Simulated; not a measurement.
The numbers below are computed, except where a source is named.
Rn3+, 83 electrons, occupied as [Hg] 6p3 (the NIST ground configuration).

Code: a radial shooting solver on a logarithmic mesh with Libxc functionals. Model: scalar-relativistic Kohn-Sham, XLYP, spin-polarised, spherical densities, finite nucleus; open shells are filled with parallel spins first (spin-orbit coupling, left out, can overturn this in heavy ions); Fermi nuclear charge, rms radius 5.6915 fm.

Energy parts (hartree):
total: -23547.5051
kinetic: 26983.5122
electron-nucleus: -58964.7396
Hartree: 8854.5135
exchange-correlation: -420.7912

Orbitals (lengths in bohr, moments of r in powers of bohr; r(max) is where P^2 peaks):
orbital,occ.,eigenvalue (hartree),r(max),<r>,<1/r>,<r^2>
1s up,1,-3623.410,0.009127,0.01504,109.2,0.0003153
1s down,1,-3623.407,0.009127,0.01504,109.2,0.0003153
2s up,1,-660.8324,0.05342,0.06326,25.70,0.004752
2s down,1,-660.8311,0.05342,0.06326,25.70,0.004752
2p up,3,-560.7921,0.04490,0.05799,22.18,0.004118
2p down,3,-560.7899,0.04490,0.05799,22.18,0.004118
3s up,1,-162.9379,0.1508,0.1632,9.516,0.03048
3s down,1,-162.9360,0.1508,0.1632,9.516,0.03048
3p up,3,-134.6358,0.1519,0.1660,8.506,0.03196
3p down,3,-134.6337,0.1519,0.1660,8.506,0.03196
3d up,5,-107.4501,0.1239,0.1506,7.950,0.02651
3d down,5,-107.4481,0.1239,0.1506,7.950,0.02651
4s up,1,-39.70786,0.3374,0.3567,4.123,0.1435
4s down,1,-39.70466,0.3375,0.3567,4.123,0.1435
4p up,3,-30.43710,0.3576,0.3817,3.680,0.1654
4p down,3,-30.43374,0.3576,0.3816,3.680,0.1654
4d up,5,-20.23267,0.3621,0.3988,3.318,0.1832
4d down,5,-20.22894,0.3621,0.3987,3.318,0.1832
4f up,7,-9.11037,0.3206,0.4071,2.951,0.1962
4f down,7,-9.10627,0.3206,0.4071,2.952,0.1962
5s up,1,-8.54813,0.7194,0.7685,1.792,0.6606
5s down,1,-8.53923,0.7195,0.7685,1.792,0.6605
5p up,3,-5.83746,0.8001,0.8701,1.545,0.8511
5p down,3,-5.82858,0.8004,0.8694,1.546,0.8492
5d up,5,-2.83718,0.9342,1.073,1.224,1.316
5d down,5,-2.82033,0.9335,1.066,1.230,1.298
6s up,1,-1.89462,1.623,1.780,0.7265,3.532
6s down,1,-1.82634,1.607,1.773,0.7329,3.514
6p up,3,-1.29830,1.945,2.158,0.5896,5.199
6p down,0,-1.22611,1.940,2.185,0.5843,5.352

The highest occupied level is 6p up at -35.329 eV. For comparison, the ionisation energy in NIST's Atomic Spectra Database is 37 eV (theoretical). In exact Kohn-Sham theory the highest level is minus the ionisation energy, but local and semilocal functionals leave it too shallow, through self-interaction and a potential that decays too fast; potentials with the right tail come closer. Summed over all electrons, <r^2> = 48.54 bohr^2, which gives a Langevin (diamagnetic) susceptibility term of -38.4 x 10^-6 cm^3/mol. The electron density at the nucleus is 4.097e+06 e/bohr^3 (large components only). The spin density at the nucleus is -17.12 e/bohr^3 (1s -2.06, 2s 0.68, 3s 0.76, 4s 0.43, 5s 1.39, 6s -18.32). The density falls to 0.001 e/bohr^3 at r = 3.77 bohr. Spin moment in Bohr magnetons: 3.

The calculation behind this took 0.31 s (wall time) on one thread of Intel Xeon Platinum 8375C. The host was shared with other jobs.
